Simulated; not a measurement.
The numbers below are computed, except where a source is named.
Neutral magnesium, 12 electrons, occupied as [He] 2s2 2p5.5 3s2 3d0.5 (fractional occupations, a model configuration). Code: a radial shooting solver on a logarithmic mesh with Libxc functionals. Model: non-relativistic Kohn-Sham, PBE, spin-unpolarised, spherical densities, point nucleus.

Radial electron density D(r) = 4 pi r^2 rho(r):

r (bohr)  D(r) (e/bohr)
0.01176           1.442
0.01359           1.841
0.01582           2.365
0.01827           2.974
0.02127           3.752
0.02456           4.625
0.02836           5.632
0.03302           6.830
0.03813           8.064
0.04439           9.418
0.05127           10.67
0.05921           11.80
0.06893           12.74
0.07961           13.25
0.09267           13.30
0.107             12.83
0.1236            11.90
0.1439            10.56
0.1662            9.214
0.1935            8.012
0.2234            7.360
0.2601            7.361
0.3004            7.989
0.3469            9.004
0.4039            10.09
0.4664            10.71
0.543             10.61
0.6271            9.696
0.7242            8.125
0.8431            6.103
0.9737            4.233
1.134             2.645
1.309             1.651
1.524             1.107
1.76             0.9262
2.033            0.8972
2.366            0.8726
2.733            0.7764
3.181            0.5966
3.674            0.4008
4.243            0.2330
4.94             0.1147
5.705           0.05546
6.641           0.03029
7.67            0.02497
8.858           0.02825
10.31           0.03375
11.91           0.03801
13.86           0.03879
16.01           0.03248
18.64           0.02032
21.53           0.01043
24.86          0.004243
28.94          0.001217
33.43         0.0002709

D(r) has 3 maxima, at r = 0.0869, 0.493, 13.2 bohr, and minima at 0.240, 7.61 bohr, inside which lie 2.20, 11.56 electrons.

Timing: the run behind this took 0.13 s on one thread of Arm Neoverse N1. The host was shared with other jobs, which can slow a run.
